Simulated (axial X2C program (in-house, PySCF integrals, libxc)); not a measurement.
**Which molecule has these constants?**

All values come from calculations with an in-house all-electron X2C program for linear molecules (integrals from PySCF), spin-free (one-electron X2C) or two-component (2c: spin–orbit coupling with atomic mean-field Coulomb and Gaunt terms, which also bring small scalar terms), in Dyall basis sets with cores contracted in-house; open shells are unrestricted.

A two-component PBE0 calculation in a Dyall 3-zeta basis gave Re = 1.875 Å, ωe = 638.8 cm⁻¹, De = 2.28 eV, dipole magnitude 3.11 D, Ω = 2.

Question: Which molecule is it?
A. BeO
B. MgO
C. RaO
D. SrO

Answer: B. The others have BeO 1.318 Å and 1563.6 cm⁻¹ (Ω = 0); SrO 1.894 Å and 705.2 cm⁻¹ (Ω = 0); RaO 2.021 Å and 656.8 cm⁻¹ (Ω = 0).

Each entry is the lowest single determinant of a limited PBE0 search at one distance. De goes to single-determinant-based atoms at the same level (for ions the charge split of lowest energy) and is withheld (n/a) where an atom does not fit its ground term or J level. Main or longest-lived isotopes. One determinant is a doubtful description, or other states lie close, for MgO; these need not be ground states, and all values refer to the states named. Some open-shell Ω = 0 determinants are out of reach, so the Ω given for MgO need not be the lowest component. With several unpaired electrons the Ω given is that of one determinant, not necessarily of the lowest component. Some light 2c atoms are not at their ground J level, so De misses part of their lowering (0.04 eV or less). The functionals have no current term, which raises determinants with orbital currents.

Timing: 4 timed runs behind this (inputs of 2 atoms) took 1.5 to 16 s of wall time each, on one thread of various Arm Neoverse processors (where recorded). Some hosts were shared with other jobs.
